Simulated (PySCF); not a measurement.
## Identify the compound

An unknown has the formula C9H13N. Its calculated NMR data are:

1H NMR (400 MHz, computed): δ 3.68 (m, 1H), 3.37 (m, 1H), 2.86 (m, 1H), 2.70 (m, 1H), 2.44 (m, 1H), 2.09 (m, 1H), 1.99 (m, 1H), 1.98 (m, 1H), 1.86 (m, 1H), 1.70 (m, 1H), 1.52 (d, 1H), 1.45 (m, 1H), 1.27 (m, 1H).

13C{1H} NMR (computed): δ 91.4 (C), 75.8 (CH), 75.2 (CH), 59.4 (CH2), 57.4 (CH2), 40.0 (CH), 39.0 (CH2), 35.0 (CH2), 23.7 (CH2).

Computational details: shieldings: GIAO PBE0/pcSseg-1, GFN2-xTB geometry, in PySCF 2.14 (one computed conformer, no solvent, no relativistic terms).

Referencing at the same level of theory: 1H and 13C vs TMS.

Which candidate is it?
A. N#C[C@@H]1CCC[C@@H]2CC[C@@H]21
B. C/N=C/[C@@H]1C[C@@H]2C=C[C@H]1C2
C. [H]/N=C/[C@@H]1C[C@@H]2C=C[C@H]1CC2
D. C[C@@]12CC[C@@H](C#N)C[C@@H]1C2
E. C#C[C@@H]1CCN2CCC[C@@H]12
F. CC(C)c1ccccc1N

Results:

E. 

1. The formula gives 4 degrees of unsaturation (2 rings in the answer).
2. 9 carbon signals for 9 carbons: no two carbons are equivalent.
3. Carbon types of the structure: 1 × C, 3 × CH, 5 × CH2, which accounts for all hydrogens.
4. δC 91.4: alkyne carbon; the triple bond shields along its axis, which puts it between sp3 and sp2 carbons.
5. δC 75.8: terminal alkyne carbon; sp carbons lie upfield of alkene carbons because the cylindrical π system leaves one tensor component strongly shielded.
6. δC 75.2: sp3 CH bonded to N; pulled downfield by the heteroatom.
7. δH 3.68: hydrogen on an sp3 CH bonded to N; its carbon carries N, hence the downfield position.
8. δH 1.52: hydrogen on a terminal alkyne carbon; it lies on the axis of the triple bond, in its shielding cone.

The others: CC(C)c1ccccc1N would give 8 carbon signals, not 9; [H]/N=C/[C@@H]1C[C@@H]2C=C[C@H]1CC2 would give 12 signals for carbon-bound and other non-exchanging H, not 13; N#C[C@@H]1CCC[C@@H]2CC[C@@H]21 has carbons computed at 126.0, 34.3, 33.4, 33.1, 30.1, 28.5, 26.5, 26.1, 21.3; C[C@@]12CC[C@@H](C#N)C[C@@H]1C2 would give 11 signals for carbon-bound and other non-exchanging H, not 13; C/N=C/[C@@H]1C[C@@H]2C=C[C@H]1C2 would give 11 signals for carbon-bound and other non-exchanging H, not 13.

Shifts are as computed. Against solution values, carbons near 30 ppm lie about +3 ppm off and those near 130 ppm about +5 ppm. Of 1211 compounds with measured shifts, 218 miss one by over three times the rms of a fit or turn the order of signals round; such compounds aren't used in these exercises. No couplings were computed; multiplicities are counted from neighbouring protons, with m where these are inequivalent, close in shift, in a saturated or five-membered ring or joined by F or P, and br s for small geminal =CH2 splittings.

Cost: 6 timed runs behind this (PBE0/pcSseg-1 NMR shielding; inputs of 23 atoms) took 36 s to 2.4 min of wall time each (median 53 s), on one thread of Arm Neoverse V2 or Intel Xeon Platinum 8259CL (where recorded). Some hosts were shared, so the times are rough.
